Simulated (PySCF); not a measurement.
Compound: C3H13OPSi2.
SMILES with atom numbers: `[CH3:1][CH2:2][CH2:3][Si@H:4]([PH2:5])[O:6][SiH3:7]` (hydrogens: H8, H9, H10 on C1; H11, H12 on C2; H13, H14 on C3; H15 on Si4; H16, H17 on P5; H18, H19, H20 on Si7)

The calculation used PySCF 2.14.0, PBE0-D3(BJ)/def2-SVP geometry optimisation, gas phase.

**Question.** List the bond lengths, angles and torsions at this level.

**Answer.** 
| bond | length (pm) |
| --- | --- |
| C1–C2 | 152.1 |
| C2–C3 | 152.9 |
| C3–Si4 | 187.5 |
| Si4–P5 | 226.7 |
| Si4–O6 | 166.5 |
| O6–Si7 | 165.6 |
| C1–H8, C1–H9, C1–H10 | 110.1 |
| C2–H11 | 110.4 |
| C2–H12 | 110.4 |
| C3–H13 | 110.5 |
| C3–H14 | 110.5 |
| Si4–H15 | 149.4 |
| P5–H16, P5–H17 | 143.0 |
| Si7–H18, Si7–H19, Si7–H20 | 149.3 |

Bonds in one row agree within 1 pm and their mean is given. A selection of angles:
| angle | degrees |
| --- | --- |
| C2–C1–H8 | 111.2 |
| H8–C1–H9 | 107.4 |
| C1–C2–C3 | 113.3 |
| C1–C2–H11 | 109.4 |
| C1–C2–H12 | 109.5 |
| C3–C2–H11 | 109.5 |
| C3–C2–H12 | 109.5 |
| H11–C2–H12 | 105.4 |
| C2–C3–Si4 | 114.1 |
| C2–C3–H13 | 110.5 |
| C2–C3–H14 | 110.5 |
| Si4–C3–H13 | 108.2 |
| Si4–C3–H14 | 107.4 |
| H13–C3–H14 | 105.7 |
| C3–Si4–P5 | 108.5 |
| C3–Si4–O6 | 109.8 |
| C3–Si4–H15 | 110.8 |
| P5–Si4–O6 | 113.1 |
| P5–Si4–H15 | 107.1 |
| O6–Si4–H15 | 107.5 |
| Si4–P5–H16 | 94.2 |
| H16–P5–H17 | 94.0 |
| Si4–O6–Si7 | 144.3 |
| O6–Si7–H18 | 110.6 |
| O6–Si7–H19 | 108.4 |
| H18–Si7–H19 | 109.3 |

Torsions: C1–C2–C3–Si4 -179° (antiperiplanar); C2–C3–Si4–P5 -58° (synclinal); C3–Si4–O6–Si7 102° (anticlinal).

P5 (three-coordinate phosphorus) is pyramidal (angles 94.2°, 94.0° and 93.5°, sum 281.6°, 0.86 Å off the plane of its three neighbours). Si7 (oxygen-bound silicon) is tetrahedral (angles from 108.4° to 110.6°). Si4 (oxygen-bound silicon) is distorted tetrahedral (angles from 107.1° to 113.1°). Of the pairs four or more bonds apart, P5···H12 is among the closest relative to their van der Waals radii: 3.13 Å, 104 % of the sum of Bondi's values.

Point group: C1 (no symmetry element, even within 0.4 Å). No frequency check. The numbers are those of one conformer (C1–C2–C3–Si4 -179°, C2–C3–Si4–P5 -58°, C3–Si4–P5–H -167° and -72°, C3–Si4–O6–Si7 102°).

The run took 6.9 min on one thread, AMD EPYC (x86_64), shared host, and the process peaked at 0.74 GiB of memory. That covers the optimisation of the geometry.
